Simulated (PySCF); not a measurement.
BaF$_{2}$, singlet, geometry from GFN2-xTB of the parent state (such geometries of metal compounds can be far from the true shape) (core potentials on Ba).

PySCF was given this input:
```python
from pyscf import gto, scf

mol = gto.Mole()
mol.atom = '''
    Ba    0.24590842    0.26552386    0.24588166
    F    -0.97404066    0.32198531   -1.79572217
    F    -0.55605617   -1.97413376    0.26579181
'''
mol.basis = 'def2-tzvp'
mol.ecp = {'Ba': 'def2-tzvp'}
mol.verbose = 3
mol.build()

mf = scf.RHF(mol)
mf = mf.density_fit(auxbasis='def2-universal-jkfit')
mf.kernel()
mf.analyze()
```

Question: What does this run give for the HOMO energy, total energy, number of basis functions, nuclear repulsion energy?

Answer: 
The HOMO energy is -12.27 eV, the total energy comes out as -224.1956 Eh and the number of basis functions is 102. The nuclear repulsion energy is 53.8037 Eh.
